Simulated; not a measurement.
Results of a calculation; reference values are marked as such.
All-electron atom: In3+ in [Ar] 3d10 4s1.5 4p6 4d10 5s0.5 (fractional occupations, a model configuration). Level of theory: Dirac Kohn-Sham, PBE, spin-unpolarised, spherical densities, finite nucleus; Fermi nuclear charge, rms radius 4.6156 fm (a radial shooting solver on a logarithmic mesh with Libxc functionals).

Spin-orbit splittings of the eigenvalues, e(l+1/2) - e(l-1/2), with zeta = 2 splitting/(2l+1) and mean radii in bohr:

shell  occ.  splitting (eV)  zeta (eV)  <r> j=l-1/2  <r> j=l+1/2
2p        6           210.9      140.6       0.1084       0.1137
3p        6           38.10      25.40       0.3393       0.3504
3d       10           7.807      3.123       0.3222       0.3257
4p        6           6.744      4.496       0.8952       0.9244
4d       10          0.9229     0.3691        1.122        1.135
5p        0          0.7729     0.5152        2.523        2.593
5d        0         0.08941    0.03576        3.584        3.606

The calculation behind this took 0.12 s of wall time on one thread (processor not recorded).
